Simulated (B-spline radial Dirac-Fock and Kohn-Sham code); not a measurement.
# Magnetic form factor of the 4d shell of Hs⁶⁶⁺

System: hassium as Hs⁶⁶⁺ in the configuration 1s2 2s2 2p6 3s2 3p6 3d10 4s2 4p6 4d6 (predicted ground configuration).

Level of theory: Dirac-Fock densities; an atomic code on a B-spline grid. ⟨j_K⟩ is the integral of the 4d radial density with the spherical Bessel function j_K(4πsr), s = sin θ/λ.

```tsv
s (Å⁻¹)	⟨j0⟩	⟨j2⟩	⟨j4⟩
0	1.0000	0.0000	0.0000
0.09	0.9958	0.0017	0.0000
0.11	0.9937	0.0025	0.0000
0.13	0.9912	0.0035	0.0000
0.16	0.9868	0.0053	0.0000
0.19	0.9814	0.0074	0.0000
0.23	0.9728	0.0108	0.0000
0.28	0.9599	0.0159	0.0001
0.34	0.9414	0.0232	0.0002
0.42	0.9118	0.0347	0.0004
0.5	0.8770	0.0480	0.0009
0.61	0.8219	0.0686	0.0019
0.74	0.7479	0.0954	0.0039
0.89	0.6544	0.1275	0.0076
1.08	0.5306	0.1662	0.0150
1.31	0.3846	0.2046	0.0281
1.58	0.2351	0.2309	0.0487
```

Radial moments of the shell: ⟨r²⟩ = 0.07063, ⟨r⁴⟩ = 0.007283, ⟨r⁶⟩ = 0.0009790 in powers of bohr.

Values without a named source are computed, but for edge energies of neutral atoms, which are taken from tables.
